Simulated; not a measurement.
Values are calculated unless marked as measured or tabulated.
Species: Ra+. Configuration: [Rn] 7s1 (the NIST ground configuration). Level of theory: Dirac Kohn-Sham, PBE, spin-unpolarised, spherical densities, point nucleus; speed of light set to 1370.36 atomic units (10 times the physical value, a model run) (a radial shooting solver on a logarithmic mesh with Libxc functionals).

Unscreened Slater integrals over Kohn-Sham orbitals (cm^-1). Large and small components are both included.

F0(7s1/2,7s1/2): 41732
F0(7s1/2,6p3/2): 51236
G1(7s1/2,6p3/2): 3915.5
F0(7s1/2,6p1/2): 51241
G1(7s1/2,6p1/2): 3904.8
F0(7s1/2,6s1/2): 51972
G0(7s1/2,6s1/2): 2238.4
F0(6p3/2,6p3/2): 92614
F2(6p3/2,6p3/2): 50776
F0(6p3/2,6p1/2): 92658
G2(6p3/2,6p1/2): 50799
F0(6p3/2,6s1/2): 98184
G1(6p3/2,6s1/2): 66951
F0(6p1/2,6p1/2): 92702
F0(6p1/2,6s1/2): 98239
G1(6p1/2,6s1/2): 67034
F0(6s1/2,6s1/2): 105240

The run behind this took 0.17 s (wall time) on one thread (processor not recorded).
